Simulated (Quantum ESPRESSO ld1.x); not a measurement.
Values are calculated unless marked as measured or tabulated.
Problem. These are the eigenvalues of the occupied orbitals of an atom or ion with whole-number occupations (Ry). Level of theory: Dirac Kohn-Sham, LDA (Slater exchange, Perdew-Zunger correlation), spin-unpolarised, spherical densities, point nucleus (ld1.x of Quantum ESPRESSO 7.5).

1s1/2: -9360.25
2s1/2: -2226.71
2p1/2: -2178.37
2p3/2: -1872.21
3s1/2: -915.535

Which element is it, and in what charge state? The configuration may be excited. Open shells, if any, are shared by 2j + 1.

Solution. Z = 93, neptunium, charge +82: Np82+ in [Ne] 3s1. The list shows which subshells hold electrons but not how many an open one holds; the 1s level, -4680.1 hartree, gives Z - s = 96.7 by -(Z - s)^2/2, which with screening and relativity narrows Z to a few neighbours, and the depths of the outer levels then fix element, charge and occupations together.

The run behind this took 0.79 s on one thread (processor not recorded).
